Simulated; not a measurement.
`CBNBN`. Total charge 0; spin multiplicity 1.

```xyz
13

C    -1.5365    1.5550    0.6886
B    -0.4883    0.4055    0.5114
N     0.1059    0.1018   -0.7271
B     1.0783   -0.9211   -1.0445
N     1.5848   -1.7944   -0.0825
H    -2.4779    1.1529    1.0798
H    -1.7593    2.1096   -0.2272
H    -1.1923    2.2696    1.4446
H    -0.1682   -0.2555    1.4662
H    -0.1800    0.6700   -1.5113
H     1.4625   -1.0217   -2.1760
H     1.3112   -1.7703    0.8849
H     2.2598   -2.5013   -0.3069
```

Task: What are the harmonic wavenumbers in cm⁻¹ at PBE0-D4/def2-TZVP (finite differences of forces, unscaled)? (An estimate is asked.)

Result: the program gave: 116, 131, 183, 185, 340, 487, 531, 618, 646, 764, 825, 905, 935, 968, 980, 1033, 1136, 1172, 1275, 1328, 1427, 1451, 1453, 1498, 1631, 2554, 2601, 3031, 3093, 3113, 3602, 3632, 3740.

Task: Is this a minimum?

Result: Yes, all 33 modes are real.

Task: Give the ideal-gas thermochemistry at 298.15 K and 1 bar (rigid rotor, harmonic oscillator; point group Cs, symmetry number 1).

Result: Zero-point energy 283.4 kJ/mol; H(298) − E = 304.1 kJ/mol; entropy 333.0 J/(mol·K), of which translation 161.8, rotation 107.9, vibration 63.4; G(298) − E = 204.9 kJ/mol.

Task: And at 400, 500, 600, 800 and 1000 K?

Result: 
| T (K) | H − E (kJ/mol) | S (J/mol/K) | G − E (kJ/mol) |
| --- | --- | --- | --- |
| 400 | 316.7 | 368.9 | 169.1 |
| 500 | 331.4 | 401.8 | 130.5 |
| 600 | 348.2 | 432.4 | 88.8 |
| 800 | 386.7 | 487.5 | -3.3 |
| 1000 | 430.0 | 535.7 | -105.7 |

Wall times of runs on this molecule (13 atoms): PBE0-D4/def2-TZVP relaxation, 18 s; PBE0-D4/def2-TZVP vibrational analysis, 87 s. They ran on 4 threads of Arm Neoverse V1 (where recorded). Some hosts were shared with other jobs. The program was a development build.
